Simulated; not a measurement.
The same ligand exchange along the group F, Br, I.

Program: an electronic-structure code. Geometries: PBE0-D4/def2-TZVP. ΔE: electronic, gas phase. CCSD(T)/CBS adds triple-zeta CCSD(T) − MP2 to the extrapolated MP2 energy (def2 sets, frozen cores). DFT in def2-TZVPP. def2 core potentials past Kr. For Br, I outer-core shells are correlated without core-valence functions, which leaves a few kJ/mol of doubt a bond. Scalar relativity is left out up to krypton. Each species was taken in one conformer, which may not be the lowest.

```
                                                   reaction  CCSD(T)/CBS(def2) (kJ/mol)
  `C=C(F)BC` + `O[SiH2][SiH3]` → `CBO[SiH2][SiH3]` + `C=CF`                           ?
`C=C(Br)BC` + `O[SiH2][SiH3]` → `CBO[SiH2][SiH3]` + `C=CBr`                        -104
  `C=C(I)BC` + `O[SiH2][SiH3]` → `CBO[SiH2][SiH3]` + `C=CI`                        -104
```

Task: Fill in the missing values. (Estimate.)

Result: the program gave: `C=C(F)BC` + `O[SiH2][SiH3]` → `CBO[SiH2][SiH3]` + `C=CF`: -114.0 kJ/mol.

Largest T1 diagnostic: 0.013, for `CBO[SiH2][SiH3]`.

Wall times of runs on species here: PBE0-D4/def2-TZVP vibrational analysis (7 runs), 29 s to 4.1 min each. They ran on 2 to 4 threads of various AMD EPYC, Arm Neoverse and Intel Xeon processors (where recorded). Some shared hosts; development build.
